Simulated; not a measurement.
Saddle point of C₂H₈GaN, closed shell (C₂H₈GaN ([CH3][CH2][GaH][NH2]) → GaNH₂ ([NH][GaH]) + C₂H₆ (CC); bonds formed: C2–H5; bonds broken: Ga1–C2, N4–H5), PBE0-D4/def2-TZVP structure:

```json
{"atom": "Ga1", "x (Å)": "-1.2393", "y (Å)": "-0.7599", "z (Å)": "0.9044"}
{"atom": "C2", "x (Å)": "0.2563", "y (Å)": "0.7357", "z (Å)": "0.1199"}
{"atom": "C3", "x (Å)": "1.5231", "y (Å)": "0.0427", "z (Å)": "-0.3634"}
{"atom": "N4", "x (Å)": "-1.9954", "y (Å)": "-0.4759", "z (Å)": "-0.6545"}
{"atom": "H5", "x (Å)": "-0.8562", "y (Å)": "0.3092", "z (Å)": "-0.5432"}
{"atom": "H6", "x (Å)": "-0.8767", "y (Å)": "-1.2867", "z (Å)": "2.3113"}
{"atom": "H7", "x (Å)": "0.1133", "y (Å)": "1.7015", "z (Å)": "-0.3812"}
{"atom": "H8", "x (Å)": "0.3432", "y (Å)": "1.0328", "z (Å)": "1.1783"}
{"atom": "H9", "x (Å)": "1.7370", "y (Å)": "-0.8656", "z (Å)": "0.2087"}
{"atom": "H10", "x (Å)": "2.4079", "y (Å)": "0.6817", "z (Å)": "-0.2892"}
{"atom": "H11", "x (Å)": "1.4178", "y (Å)": "-0.2612", "z (Å)": "-1.4077"}
{"atom": "H12", "x (Å)": "-2.8311", "y (Å)": "-0.8540", "z (Å)": "-1.0837"}
```

Energies are electronic, without zero-point energy. Barriers and step energies count from the start structure reached by relaxing down the imaginary mode; all methods use the PBE0-D4 structures, on which another method's saddle can fall below an end. Basis: def2-TZVPP, with def2-QZVPP for the basis limit; cores frozen in the correlated methods. Filled d shells of the heavier atoms are correlated. The def2 sets are not built for correlating such inner shells, so the correlated values are less sure here. B3LYP uses VWN-RPA correlation. Extrapolation: Hartree–Fock as exp(−7.88 √X), correlation as X^−2.97.

```tsv
method	barrier (kcal/mol)	step energy (kcal/mol)
SPW92	63.19	48.68
PBE-D4	?	43.17
BLYP-D4	69.13	39.69
r2SCAN-D4	71.43	46.79
B97M-V	74.38	45.22
PBE0-D4	73.93	49.86
B3LYP-D4	74.90	45.61
r2SCAN0-D4	76.61	51.75
BHLYP-D4	?	52.70
CAM-B3LYP-D4	78.27	49.83
wB97X-V	79.06	51.62
wB97M-V	77.27	50.20
B2PLYP	75.04	44.63
PBE-QIDH	77.01	51.45
RPA on PBE	74.54	44.05
HF	?	57.23
MP2	73.75	45.96
CCSD	80.20	49.95
CCSD(T)	76.02	47.03
```

Fill in the withheld barriers. (To be estimated.)

The calculation gives: HF 95.67; BHLYP-D4 83.09; PBE-D4 66.72 kcal/mol. Each is the energy of the saddle less that of the start structure, by the same method.

For comparison, the barrier by CCSD(T) at an estimated basis limit (MP2 extrapolated from triple and quadruple zeta, plus CCSD(T) − MP2 in triple zeta) is 76.34 kcal/mol.

The T1 diagnostic stays at or below 0.021. The start structure is not quite a true minimum (one mode of 35i cm⁻¹).

Labels in which every atom is bracketed show which atoms are joined, not bond orders.

For scale, one of the runs: CCSD(T)/def2-TZVPP, 253 basis functions, launched by `dft run in.yaml --threads 8 --pin off --events-out ev --progress --plain --max-ram 19148MiB`. The run took 87 s on 8 CPU threads of an Intel Xeon Platinum 8259CL (shared host), with 5.7 GiB of host memory at its peak.
